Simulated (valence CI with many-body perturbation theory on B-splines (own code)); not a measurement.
**Rn LXXX: electric-dipole lines**

Computed by valence CI with perturbative core correlation (CI+MBPT): five valence electrons over a frozen Dirac-Fock core [He], a basis of 11 s, 11 p, 10 d, 8 f, 5 g, 2 h functions for each j, with the one-electron correlation potential Σ1 (screened to all orders), the two-electron term Σ2, the three-electron term Σ3, Breit, model QED; selected single and double excitations, second order for the rest, scaled by the run's own slope (own B-spline code, finite nucleus).

The last digits are not significant, and no measured levels were compared; by estimate large intervals hold to a few tenths of a per cent, small ones and those within an open d or f shell to about a per cent. Among the levels kept, up to 7900 cm⁻¹ of a level comes from second order outside the variational space, and about a tenth of that is noise between levels of different J, which matters for small intervals.

Lines 1 to 50 of 600 in falling wavelength, among levels below 19577 eV, chosen from the strongest by gf and those to the six lowest levels. Wavelengths and rates use the calculated energies. Electric multipoles are in the length gauge, E1 and E2 with the static RPA response of the core. Weak lines are less certain than strong ones. Lines between different terms over intervals too small for the method are left out, as are lines whose strength nearly cancels. The highest levels of a list are the least certain.

Levels are named by their leading jj configuration (3d3/2^4 stands for four electrons in 3d with j = 3/2), which in mixed levels can hold well under half, so a name can repeat and another be missing. Letters in brackets count levels of one name in rising energy.

| λ vac (nm) | Upper | Lower | A (s⁻¹) | S (a.u.) |
| --- | --- | --- | --- | --- |
| 92.45 | (2s^2 2p1/2^2 5g9/2) J=9/2 | (2s^2 2p1/2^2 5f7/2) J=7/2 | 8.94e+07 | 3.48e-01 |
| 56.06 | (2s^2 2p1/2^2 5g7/2) J=7/2 | (2s^2 2p1/2^2 5f5/2) J=5/2 | 3.86e+08 | 2.68e-01 |
| 39.57 | (2s^2 2p1/2^2 5f7/2) J=7/2 | (2s^2 2p1/2^2 5d5/2) J=5/2 | 1.95e+09 | 4.76e-01 |
| 21.25 | (2s^2 2p1/2^2 5f5/2) J=5/2 | (2s^2 2p1/2^2 5d3/2) J=3/2 | 1.17e+10 | 3.32e-01 |
| 20.25 | (2s^2 2p1/2^2 4f7/2) J=7/2 | (2s^2 2p1/2^2 4d5/2) J=5/2 | 4.06e+09 | 1.33e-01 |
| 18.27 | (2s^2 2p1/2^2 5d5/2) J=5/2 | (2s^2 2p1/2^2 5p3/2) J=3/2 | 2.37e+10 | 4.27e-01 |
| 10.98 | (2s^2 2p1/2^2 4f5/2) J=5/2 | (2s^2 2p1/2^2 4d3/2) J=3/2 | 2.37e+10 | 9.28e-02 |
| 9.248 | (2s^2 2p1/2^2 4d5/2) J=5/2 | (2s^2 2p1/2^2 4p3/2) J=3/2 | 6.63e+10 | 1.55e-01 |
| 6.466 | (2s 2p1/2 2p3/2^2 3p1/2) J=5/2 [b] | (2s 2p1/2 2p3/2^2 3s) J=7/2 | 3.17e+10 | 2.54e-02 |
| 6.283 | (2s^2 2p1/2^2 5d3/2) J=3/2 | (2s^2 2p1/2^2 5p1/2) J=1/2 | 4.65e+11 | 2.28e-01 |
| 6.053 | (2s^2 2p1/2^2 5p3/2) J=3/2 | (2s^2 2p1/2^2 5s) J=1/2 | 5.63e+11 | 2.47e-01 |
| 4.005 | (2s^2 2p3/2^2 3d5/2) J=5/2 [a] | (2s^2 2p3/2^2 3p3/2) J=3/2 [a] | 9.50e+10 | 1.81e-02 |
| 4.000 | (2s 2p1/2 2p3/2^2 3d5/2) J=5/2 [f] | (2s 2p1/2 2p3/2^2 3p3/2) J=3/2 [f] | 1.24e+11 | 2.36e-02 |
| 3.989 | (2s 2p1/2 2p3/2^2 3d5/2) J=7/2 [b] | (2s 2p1/2 2p3/2^2 3p3/2) J=5/2 [b] | 1.01e+11 | 2.54e-02 |
| 3.944 | (2s 2p1/2^2 2p3/2 3d5/2) J=9/2 | (2s 2p1/2^2 2p3/2 3p3/2) J=7/2 | 2.08e+11 | 6.29e-02 |
| 3.924 | (2s 2p1/2 2p3/2^2 3d5/2) J=7/2 [e] | (2s 2p1/2 2p3/2^2 3p3/2) J=5/2 [e] | 1.73e+11 | 4.13e-02 |
| 3.921 | (2s 2p1/2 2p3/2^2 3d5/2) J=11/2 | (2s 2p1/2 2p3/2^2 3p3/2) J=9/2 | 2.13e+11 | 7.62e-02 |
| 3.918 | (2s 2p1/2^2 2p3/2 3d5/2) J=3/2 [b] | (2s 2p1/2^2 2p3/2 3p3/2) J=1/2 [b] | 1.46e+11 | 1.74e-02 |
| 3.918 | (2s 2p1/2^2 2p3/2 3d5/2) J=7/2 [a] | (2s 2p1/2^2 2p3/2 3p3/2) J=5/2 [a] | 1.70e+11 | 4.04e-02 |
| 3.884 | (2s 2p1/2^2 2p3/2 3d5/2) J=5/2 [b] | (2s 2p1/2^2 2p3/2 3p3/2) J=3/2 [b] | 1.78e+11 | 3.08e-02 |
| 3.878 | (2s^2 2p1/2 2p3/2 3d5/2) J=7/2 [b] | (2s^2 2p1/2 2p3/2 3p3/2) J=5/2 [b] | 1.56e+11 | 3.60e-02 |
| 3.878 | (2s^2 2p1/2 2p3/2 3d5/2) J=5/2 [b] | (2s^2 2p1/2 2p3/2 3p3/2) J=3/2 [b] | 1.06e+11 | 1.82e-02 |
| 3.878 | (2s 2p1/2 2p3/2^2 3d5/2) J=9/2 [b] | (2s 2p1/2 2p3/2^2 3p3/2) J=7/2 [b] | 1.68e+11 | 4.83e-02 |
| 3.866 | (2s^2 2p1/2 2p3/2 3d5/2) J=7/2 [a] | (2s^2 2p1/2 2p3/2 3p3/2) J=5/2 [a] | 1.74e+11 | 3.98e-02 |
| 3.866 | (2s 2p1/2 2p3/2^2 3d5/2) J=5/2 [d] | (2s 2p1/2 2p3/2^2 3p3/2) J=3/2 [d] | 1.40e+11 | 2.40e-02 |
| 3.865 | (2s 2p1/2 2p3/2^2 3d5/2) J=9/2 [a] | (2s 2p1/2 2p3/2^2 3p3/2) J=7/2 [a] | 1.86e+11 | 5.30e-02 |
| 3.855 | (2s^2 2p3/2^2 3d5/2) J=9/2 | (2s^2 2p3/2^2 3p3/2) J=7/2 | 1.45e+11 | 4.10e-02 |
| 3.853 | (2s 2p1/2 2p3/2^2 3d5/2) J=7/2 [a] | (2s 2p1/2 2p3/2^2 3p3/2) J=5/2 [a] | 1.60e+11 | 3.61e-02 |
| 3.842 | (2s 2p1/2 2p3/2^2 3d5/2) J=7/2 [c] | (2s 2p1/2 2p3/2^2 3p3/2) J=5/2 [c] | 1.88e+11 | 4.21e-02 |
| 3.841 | (2s 2p1/2^2 2p3/2 3d5/2) J=7/2 [b] | (2s 2p1/2^2 2p3/2 3p3/2) J=5/2 [b] | 2.17e+11 | 4.85e-02 |
| 3.834 | (2s 2p1/2 2p3/2^2 3d5/2) J=7/2 [d] | (2s 2p1/2 2p3/2^2 3p3/2) J=5/2 [d] | 1.69e+11 | 3.75e-02 |
| 3.829 | (2s^2 2p3/2^2 3d5/2) J=5/2 [b] | (2s^2 2p3/2^2 3p3/2) J=3/2 [b] | 1.71e+11 | 2.84e-02 |
| 3.821 | (2s^2 2p1/2^2 3d5/2) J=5/2 | (2s^2 2p1/2^2 3p3/2) J=3/2 | 2.17e+11 | 3.58e-02 |
| 3.820 | (2s^2 2p3/2^2 3d5/2) J=7/2 | (2s^2 2p3/2^2 3p3/2) J=5/2 | 1.28e+11 | 2.82e-02 |
| 3.807 | (2s 2p1/2 2p3/2^2 3d5/2) J=5/2 [b] | (2s 2p1/2 2p3/2^2 3p3/2) J=5/2 [b] | 1.09e+11 | 1.77e-02 |
| 3.805 | (2s^2 2p1/2 2p3/2 3d5/2) J=9/2 | (2s^2 2p1/2 2p3/2 3p3/2) J=7/2 | 2.17e+11 | 5.90e-02 |
| 3.804 | (2s 2p1/2 2p3/2^2 3d5/2) J=5/2 [c] | (2s 2p1/2 2p3/2^2 3p3/2) J=3/2 [c] | 2.11e+11 | 3.44e-02 |
| 3.790 | (2s 2p1/2 2p3/2^2 3d5/2) J=9/2 [c] | (2s 2p1/2 2p3/2^2 3p3/2) J=7/2 [c] | 2.24e+11 | 6.01e-02 |
| 3.765 | (2s 2p1/2 2p3/2^2 3d5/2) J=3/2 [d] | (2s 2p1/2 2p3/2^2 3p3/2) J=1/2 [c] | 1.53e+11 | 1.61e-02 |
| 3.761 | (2s 2p1/2 2p3/2^2 3d5/2) J=5/2 [e] | (2s 2p1/2 2p3/2^2 3p3/2) J=3/2 [e] | 1.62e+11 | 2.55e-02 |
| 3.728 | (2s 2p1/2^2 2p3/2 3d5/2) J=5/2 [a] | (2s 2p1/2^2 2p3/2 3p3/2) J=3/2 [a] | 1.41e+11 | 2.16e-02 |
| 3.692 | (2s^2 2p1/2 2p3/2 3d5/2) J=5/2 [a] | (2s^2 2p1/2 2p3/2 3p3/2) J=3/2 [a] | 1.55e+11 | 2.31e-02 |
| 3.539 | (2s 2p1/2^2 2p3/2 3d5/2) J=3/2 [a] | (2s 2p1/2^2 2p3/2 3p3/2) J=3/2 [a] | 1.40e+11 | 1.22e-02 |
| 3.462 | (2s 2p1/2 2p3/2^2 3d5/2) J=7/2 [b] | (2s 2p1/2 2p3/2^2 3p3/2) J=7/2 [b] | 1.04e+11 | 1.71e-02 |
| 3.444 | (2s 2p1/2 2p3/2^2 3p3/2) J=9/2 | (2s^2 2p3/2^2 3p3/2) J=7/2 | 1.19e+11 | 2.40e-02 |
| 3.374 | (2s 2p1/2 2p3/2^2 3d5/2) J=5/2 [a] | (2s 2p1/2 2p3/2^2 3p3/2) J=5/2 [a] | 1.13e+11 | 1.29e-02 |
| 3.326 | (2s^2 2p3/2^2 3d5/2) J=5/2 [a] | (2s^2 2p3/2^2 3p3/2) J=5/2 | 1.25e+11 | 1.36e-02 |
| 3.144 | (2s^2 2p1/2^2 4d3/2) J=3/2 | (2s^2 2p1/2^2 4p1/2) J=1/2 | 1.35e+12 | 8.29e-02 |
| 3.103 | (2s 2p1/2^2 2p3/2 3p3/2) J=7/2 | (2s^2 2p1/2 2p3/2 3p3/2) J=5/2 [a] | 9.09e+10 | 1.07e-02 |
| 3.047 | (2s^2 2p1/2^2 4p3/2) J=3/2 | (2s^2 2p1/2^2 4s) J=1/2 | 1.73e+12 | 9.65e-02 |

Time and hardware: a run of the calculation behind this took 2.1 min of wall time on one thread of Arm Neoverse V2. The host was shared with other jobs, which can slow a run.
